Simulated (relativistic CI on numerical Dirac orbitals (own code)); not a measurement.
What each ingredient does to the levels of At³³⁺

Base calculation: Dirac-Coulomb-Breit CI, KLI orbitals optimised for each configuration, a model potential for QED, unscaled Slater integrals.

Configuration list (outside the closed core [Ar] 3d10): 4s2 4p6 4d10 4f6, 4s2 4p6 4d9 4f7, 4s2 4p6 4d10 4f5 5s, 4s2 4p6 4d10 4f5 5p, 4s2 4p6 4d10 4f4 5s2, 4s2 4p5 4d10 4f7, 4s2 4p6 4d10 4f4 5s 5p, 4s2 4p6 4d10 4f5 6p, 4p6 4d10 4f8. Levels of other configurations are missing.

Variants: (1) configuration mixing switched off. Shifts of the energy above 4s2 4p6 4d10 4f6 5D_0, in cm⁻¹, for the lowest level and the first level of each name with at least 55 % of one term (blank where a level changes its place among those of its configuration and J or its character, or is not in the variant):

| Level | Base | Δ(1) |
| --- | --- | --- |
| 4s2 4p6 4d10 4f6 5D_0 | 0.0 | 0.0 |
| 4s2 4p6 4d10 4f6 7F_2 | 60717.0 | -399.5 |
| 4s2 4p6 4d10 4f6 7F_3 | 77835.1 | -276.4 |
| 4s2 4p6 4d10 4f6 7F_4 | 90052.8 | -174.5 |
| 4s2 4p6 4d10 4f6 7F_0 | 94517.5 | -8.0 |
| 4s2 4p6 4d10 4f6 3O_11 | 226743.4 | -1438.0 |
| 4s2 4p6 4d10 4f6 3O_12 | 231395.1 | -1817.0 |

At this charge energies of transitions that change n are usually good to better than 1 %, and those within a shell (Δn = 0) to a few per cent. Terms inside the open d or f shell come out 10 to 20 % too wide with unscaled integrals.

Ionisation energy from the two ground configurations alone: base 1308.31 eV. The NIST ASD value (theoretical) is 1320 eV.

LS names give the leading component of a level, which can be under half, so a name can repeat, a term be missing and a line seem to break the LS rules.

Time and hardware: two timed runs behind this took 14 s of wall time each, on one thread (processor not recorded).
